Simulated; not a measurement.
Values are calculated unless marked as measured or tabulated.
Species: Al2+. Configuration: [He] 2s1 2p6 3s1 4f1 (not the ground configuration).

Level of theory: Dirac Kohn-Sham, PBE, spin-unpolarised, spherical densities, point nucleus; open shells fill j = l - 1/2 first (a radial shooting solver on a logarithmic mesh with Libxc functionals).

Energy parts (eV):
| part | energy |
|---|---|
| total | -6442.579 |
| kinetic | 6457.928 |
| electron-nucleus | -14990.266 |
| Hartree | 2550.413 |
| exchange-correlation | -460.654 |

Orbitals (lengths in bohr, moments of r in powers of bohr; <r^-3> diverges for s and p1/2; r(90%) holds 90 % of the orbital's charge):
orbital  occ.  eigenvalue (eV)  r(90%)   <r^-3>  small-component weight
1s1/2       2        -1566.162   0.215        -                2.11e-03
2s1/2       1        -154.5014   0.955        -                3.04e-04
2p1/2       2        -116.8664   0.956        -                2.84e-04
2p3/2       4        -116.3855   0.959    38.50                2.83e-04
3s1/2       1         -32.7802    2.87        -                5.72e-05
3p1/2       0         -25.0510    3.22        -                4.80e-05
3p3/2       0         -24.9989    3.23    4.183                4.78e-05
4s1/2       0         -12.4039    6.38        -                1.80e-05
4f5/2       1          -6.2425    8.37  0.01196                8.15e-06
4f7/2       0          -6.2424    8.37  0.01195                8.15e-06

The highest occupied level is 4f5/2 at -6.242 eV. The configuration is held as typed, so some empty levels lie below it. Summed over all electrons, <r^2> = 44.58 bohr^2, which gives a Langevin (diamagnetic) susceptibility term of -35.3 x 10^-6 cm^3/mol.

Timing: the calculation behind this took 0.07 s of wall time on one thread (processor not recorded).
